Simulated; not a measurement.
Consider the redistribution: `CN[SiH2]F` + `N[SiH2]C[SiH2]N` → `CN[SiH2][SiH2]N` + `N[SiH2]CF`.

Gas-phase electronic energies from the program, PBE0-D4/def2-TZVP geometries. CCSD(T)/CBS adds triple-zeta CCSD(T) − MP2 to the extrapolated MP2 energy (def2 sets, frozen cores). DFT in def2-TZVPP. B3LYP here is the variant with VWN-RPA as its local correlation; programs differ in this. Each species was taken in one conformer, which may not be the lowest.

| level | ΔE (kJ/mol) | difference from CCSD(T)/CBS |
| --- | --- | --- |
| r2SCAN-D4 | 292.1 | -9.9 |
| PBE0-D4 | 279.8 | -22.2 |
| B3LYP-D4 | 285.3 | -16.7 |
| ωB97M-V | 299.3 | -2.7 |
| B2PLYP | 295.2 | -6.8 |
| PBE | 265.2 | -36.8 |
| r2SCAN | 291.6 | -10.4 |
| HF/CBS(def2) | 299.4 | -2.6 |
| MP2/CBS(def2) | 321.3 | 19.3 |
| CCSD/CBS(def2) | 302.4 | 0.4 |
| CCSD(T)/CBS | 302.0 | 0 |

Largest T1 diagnostic among the species: 0.011.

From PBE to PBE0 (25 % exact exchange), in def2-TZVPP and without D4, ΔE moves by +12.3 kJ/mol. The D4 term adds +4.7 kJ/mol with B3LYP and +2.3 kJ/mol with PBE0; it sums over pairs of atoms, weighted by their polarisabilities, and B3LYP, whose exchange is more repulsive, gets the larger term.

CCSD(T)/CBS has its own doubt, a few kJ/mol and more with outer-core shells, so smaller differences from it don't rank the levels.

Wall-clock times of runs on species here (10 to 15 atoms): PBE0-D4/def2-TZVPP single point (4 runs), 2.7 to 12 s each on 2 threads, plus one NVIDIA H100 GPU for 2 of the runs; PBE0-D4/def2-TZVP vibrational analysis (2 runs), 2.2 to 3.2 min each on 2 threads. They ran on AMD EPYC 7R13 or Arm Neoverse V2. The hosts and some GPUs were shared with other jobs. The program was a development build.
